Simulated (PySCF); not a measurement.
The PySCF input:
```python
from pyscf import gto, scf, mp

mol = gto.Mole()
mol.atom = '''
    B     0.01418998    0.02814444    0.50381150
    O    -0.21440423   -0.55518038    1.71404321
    H    -0.00020355   -0.03296419    2.48579483
    O     0.52346110    1.29534987    0.35617885
    H     0.71294341    1.77494457    1.16047888
    O    -0.29856168   -0.71619977   -0.57514783
    C    -0.11128416   -0.26471109   -1.89907019
    H     0.74936553   -0.78025390   -2.33212961
    H    -1.00790193   -0.51803087   -2.46717458
    H     0.05859022    0.81209099   -1.93219955
'''
mol.basis = 'cc-pvdz'
mol.verbose = 4
mol.max_memory = 1800
mol.build()

mf = scf.RHF(mol)
mf.kernel()

pt = mp.MP2(mf, frozen=5)
pt.kernel()
print('E(MP2) = %.10f' % pt.e_tot)
```

Problem. Predict the nuclear repulsion energy from MP2/cc-pVDZ in PySCF.

Solution. 176.1556 Eh

Problem. What is the computed number of basis functions (MP2/cc-pVDZ)?

Solution. 95

Problem. What is the computed MP2 correlation energy (MP2/cc-pVDZ)?

Solution. -0.7774 Eh
